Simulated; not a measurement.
The numbers below are computed, except where a source is named.
Task: All-electron atom: Hs in [Rn] 5f14 6d5.75 7s2 7p0.25 (fractional occupations, a model configuration). Level of theory: scalar-relativistic Kohn-Sham, revPBE, spin-unpolarised, spherical densities, point nucleus (a radial shooting solver on a logarithmic mesh with Libxc functionals). Some entries of the table are withheld. Estimate them.

| orbital | occ. | eigenvalue (eV) | <1/r> (bohr^-1) | r(max) (bohr) |
|---|---|---|---|---|
| 1s | 2 | -175166.7 | 173.9 | 0.005743 |
| 2s | 2 | -35032.14 | 40.93 | 0.03662 |
| 2p | 6 | -26822.86 | 29.84 | 0.03347 |
| 3s | 2 | -9283.146 | 14.66 | 0.1055 |
| 3p | 6 | -7084.713 | 11.65 | 0.1133 |
| 3d | 10 | -5678.537 | 10.55 | 0.09361 |
| 4s | 2 | -2591.401 | 6.402 | 0.2340 |
| 4p | 6 | -1880.695 | 5.268 | 0.2598 |
| 4d | 10 | -1344.980 | 4.727 | 0.2624 |
| 4f | 14 | -832.3437 | 4.376 | 0.2220 |
| 5s | 2 | -643.1315 | 3.007 | 0.4693 |
| 5p | 6 | -410.2032 | 2.476 | 0.5348 |
| 5d | 10 | -219.0698 | 2.103 | 0.5904 |
| 6s | 2 | -106.4819 | 1.327 | (1) |
| 6p | 6 | -47.9644 | 1.010 | 1.160 |
| 5f | 14 | -43.8081 | 1.628 | 0.6696 |
| 7s | 2 | (2) | 0.4626 | 2.327 |
| 6d | 5.75 | -5.8062 | 0.6303 | 1.589 |
| 7p | 0.25 | (3) | 0.2547 | 3.667 |

Result: 
(1) 6s r(max) (bohr): 0.9495
(2) 7s eigenvalue (eV): -8.2818
(3) 7p eigenvalue (eV): -1.3598

The run behind this took 0.18 s on one thread (processor not recorded).
